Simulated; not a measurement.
The numbers below are computed, except where a source is named.
Correlation energies from several functionals, in hartree. Species: Mc [Rn] 5f14 6d10 7s2 7p3; Yb2+ [Xe] 4f14; Sn2+ [Kr] 4d10 5s2; He+ 1s1. Code: a radial shooting solver on a logarithmic mesh with Libxc functionals. Model: non-relativistic Kohn-Sham, PBE, spin-polarised, spherical densities, point nucleus. Every spin shell is full or empty, so the densities are truly spherical. Functionals are evaluated on that one density, not self-consistently.

| functional | Mc | Yb2+ | Sn2+ | He+ |
|---|---|---|---|---|
| PW92 | -12.518 | -7.0468 | -4.6736 | -0.029360 |
| VWN5 | -12.566 | -7.0766 | -4.6941 | -0.029302 |
| Wigner | -6.1785 | -3.6932 | -2.5802 | 0 |
| PBE | -7.6186 | -4.0950 | -2.5972 | -0.0060735 |
| PBEsol | -8.4608 | -4.5943 | -2.9392 | -0.0083435 |
| P86 | -8.5161 | -4.6063 | -2.9440 | 0.0024122 |
| OP (B88) | -6.3060 | -3.6192 | -2.4048 | 0 |
| TPSS | -7.6107 | -4.0944 | -2.5999 | 0 |
| SCAN | -7.6690 | -4.1500 | -2.5950 | 0 |
| B95 | -9.5406 | -5.0830 | -3.1791 | 0 |
| Tao-Mo | -7.4853 | -3.9984 | -2.5108 | 0 |

Timing: 4 timed runs behind this took 0.05 to 0.35 s of wall time each, on one thread (processor not recorded).
